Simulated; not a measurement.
All-electron atom: Cm LXVII in [Ar] 3d10 4s2.

Calculated with a radial shooting solver on a logarithmic mesh with Libxc functionals: non-relativistic Kohn-Sham, LB94 model potential, spin-polarised, spherical densities, point nucleus; relativity is left out, which matters for an element this heavy.

Energy parts (eV):
| part | energy |
|---|---|
| kinetic | 668455.98 |
| electron-nucleus | -1430089.84 |
| Hartree | 101836.26 |
(The LB94 potential has no energy functional, so no total or exchange-correlation energy is given.)

Orbitals (lengths in bohr, moments of r in powers of bohr; <r^-3> diverges for s and p1/2; r(90%) holds 90 % of the orbital's charge):
orbital,occ.,eigenvalue (eV),r(90%),<r>,<r^-3>
1s,2,-114211.6,0.0279,0.01573,-
2s,2,-23397.08,0.100,0.06557,-
2p,6,-22828.24,0.0889,0.05523,32430
3s,2,-8827.576,0.231,0.1593,-
3p,6,-8556.699,0.223,0.1506,7779
3d,10,-8063.070,0.198,0.1299,1425
4s,2,-4583.307,0.423,0.3011,-

The highest occupied level is 4s at -4583.3 eV. Summed over all electrons, <r^2> = 0.6456 bohr^2, which gives a Langevin (diamagnetic) susceptibility term of -0.511 x 10^-6 cm^3/mol. The electron density at the nucleus is 6.414e+05 e/bohr^3. The density falls to 0.001 e/bohr^3 at r = 0.72 bohr. For comparison, the ionisation energy in NIST's Atomic Spectra Database is 5110 eV (theoretical). In exact Kohn-Sham theory the highest level is minus the ionisation energy, but local and semilocal functionals leave it too shallow, through self-interaction and a potential that decays too fast; potentials with the right tail come closer.

The calculation behind this took 0.16 s of wall time on one thread (processor not recorded).
